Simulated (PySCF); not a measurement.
Someone meant to run M06/def2-SV(P) (PySCF) on diiodomethane (CH₂I₂), singlet, at a GFN2-xTB geometry (core potentials on I).

PySCF was given this input:
```python
from pyscf import gto, scf, dft

mol = gto.M(
    atom='''
I    -1.80131757    0.10352545
C    -0.00641288   -1.07119395    0.02814670
I     1.80242387    0.08126803   -0.01542511
H    -0.00348778   -1.66000468    0.93782473
H    -0.01666866   -1.70688575   -0.84935629
''',
    basis='def2-sv(p)',
    ecp={'I': 'def2-sv(p)'},
    charge=0,
    spin=0,
    verbose=5,
)

mf = dft.RKS(mol)
mf.xc = 'm06'
mf.kernel()
```

The log (banner, timings and long lists left out):

```
Traceback (most recent call last):
  File "input.py", line 3, in <module>
  File "site-packages/pyscf/gto/mole.py", line 119, in M
  File "site-packages/pyscf/gto/mole.py", line 2558, in build
  File "site-packages/pyscf/gto/mole.py", line 392, in format_atom
  File "site-packages/pyscf/gto/mole.py", line 4028, in from_zmatrix
ValueError: Zmatrix format error at L1 C    -0.00641288   -1.07119395    0.02814670
```

Question: Find the mistake and give the fix.

Answer: The z coordinate of atom 1 was lost. The program stops before any SCF cycle: `ValueError: Zmatrix format error at L1 C    -0.00641288   -1.07119395    0.02814670`. Mend: give three coordinates.
```diff
     atom='''
-I    -1.80131757    0.10352545
-C    -0.00641288   -1.07119395    0.02814670
-I     1.80242387    0.08126803   -0.01542511
-H    -0.00348778   -1.66000468    0.93782473
-H    -0.01666866   -1.70688575   -0.84935629
+I    -1.801318    0.103525    0.010569
+C    -0.006413   -1.071194    0.028147
+I     1.802424    0.081268   -0.015425
+H    -0.003488   -1.660005    0.937825
+H    -0.016669   -1.706886   -0.849356
 ''',
```
The mended run converges to -634.75116 Eh.
